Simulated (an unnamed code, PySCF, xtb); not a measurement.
Energy difference 3 R1 + R2 → P1 + P2 + 2 P3, each structure at its B3LYP-D3(BJ)/def2-TZVP stationary point, reached from a drawn start (curvature not checked).
R1: H2 (SMILES [H][H]), charge 0, multiplicity 1.
P1: HCl (SMILES Cl), charge 0, multiplicity 1.
P2: NH3 (SMILES N), charge 0, multiplicity 1.
P3: SiH4 (SMILES [SiH4]), charge 0, multiplicity 1.
R2, ClH6NSi2 (SMILES [SiH3]N[SiH2]Cl) (charge 0, multiplicity 1):
```xyz
10

Si     1.46288    -0.02741     0.43956
N     -0.03599    -0.65918    -0.09291
Si    -1.54974     0.17901    -0.25873
Cl     2.51584     0.94988    -1.06285
H      1.21414     0.97758     1.48557
H      2.32709    -1.13222     0.89256
H      0.01128    -1.57404    -0.52296
H     -2.64834    -0.61725     0.33666
H     -1.89412     0.44095    -1.67645
H     -1.40305     1.46269     0.45945
```

P less R. No zero-point or thermal terms. One arrangement of each flexible species, with no search for the lowest.

Frozen-core correlation throughout. CBS(a, b) extrapolates the correlation energy as X⁻³ and adds the Hartree–Fock energy of set b.

Programs: unnamed code; PySCF for the D3/D4 terms; xtb for the GFN methods. Each number belongs to the level named beside it.

| level | reaction energy (kJ/mol) |
|---|---|
| GFN1-xTB | 54.3 |
| PBE/def2-TZVPP | 124.3 |
| r2SCAN-D4/def2-TZVPP | 153.2 |
| PBE0-D3(BJ)/def2-TZVPP | 136.2 |
| BHLYP/def2-TZVPP | 122.6 |
| BHLYP-D3(BJ)/def2-TZVPP | 143.2 |
| BHLYP-D4/def2-TZVPP | 143.5 |
| MP2/CBS(cc-pV(T+d)Z, cc-pV(Q+d)Z) | ___ |
| CCSD/cc-pV(T+d)Z | ___ |

Task: What belongs in the gaps?

Result: 
- MP2/CBS(cc-pV(T+d)Z, cc-pV(Q+d)Z), reaction energy (kJ/mol): 175.3
- CCSD/cc-pV(T+d)Z, reaction energy (kJ/mol): 132.7
